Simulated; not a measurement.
Charge is removed step by step from the 7s up level of Cf+, starting from [Rn] 5f10 7s(up 1, down 0). Method: scalar-relativistic Kohn-Sham, BLYP, spin-polarised, spherical densities, point nucleus; open shells are filled with parallel spins first (spin-orbit coupling, left out, can overturn this in heavy ions); computed with a radial shooting solver on a logarithmic mesh with Libxc functionals.

removed (e)  E - E(0) (eV)  eigenvalue (eV)  E minus straight line (eV)
0                    0.000           -9.713                       0.000
0.1                  1.000          -10.294                      -0.268
0.2                  2.057          -10.880                      -0.477
0.3                  3.174          -11.470                      -0.628
0.4                  4.350          -12.065                      -0.719
0.5                  5.585          -12.663                      -0.751
0.6                  6.881          -13.266                      -0.723
0.7                  8.237          -13.874                      -0.635
0.8                  9.654          -14.487                      -0.485
0.9                 11.132          -15.107                      -0.274
1                   12.673          -15.735                       0.000

Removing the whole electron costs 12.673 eV by Delta-SCF, against 9.713 eV from minus the eigenvalue at the starting occupation. Slater's transition state (half an electron removed) gives 12.663 eV. Integrating minus the eigenvalue over the occupation (Janak's theorem) gives 12.683 eV. In this scalar-relativistic scheme the density is built from large components alone, so the theorem holds only approximately. The mean slope of the eigenvalue, de/dn, is 6.02 eV per electron. Ionisation energy of Cf+ in the NIST Atomic Spectra Database: 12.0 eV (semi-empirical).

Run times: 11 timed runs behind this needed 0.42 to 0.46 s of wall time each (median 0.44 s), on one thread (processor not recorded).
